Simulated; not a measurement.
The gradient vanishes at this geometry of F3H3Si3.

```xyz
9

F      2.1311    -0.2379     1.4855
F     -1.1407     1.9493     1.3049
F     -1.3746    -1.9717     1.0132
Si    -0.7429    -1.1269    -0.1922
Si     1.3576    -0.0878     0.0908
Si    -0.6028     1.2227    -0.0173
H     -1.1071    -1.7776    -1.4801
H      2.3559    -0.0651    -1.0129
H     -0.8764     2.0948    -1.1918
```
Charge 0, spin multiplicity 1.

Q: Minimum or saddle, according to PBE0/def2-TZVP, restricted?

A: Saddle of order 2, 54i, 54i cm⁻¹. Harmonic wavenumbers (cm⁻¹): 54i, 54i, 98, 217, 241, 241 (the lowest ones). The lowest imaginary mode moves mainly H8, H9, H7, F1, F2. Stepping along it and relaxing lowers the energy by 3.43 kcal/mol: the bonds are kept (that point against this one: Si–Si 2.26/2.43 against 2.36 Å; sorted bond angles differing by up to 39°; F–Si–Si–F torsions 0/67° against 0°), and the point group is then Cs (minimum). Another start of this set ends 7.83 kcal/mol lower than the final point (F[Si@H]1[SiH2][Si]1(F)F; C1).
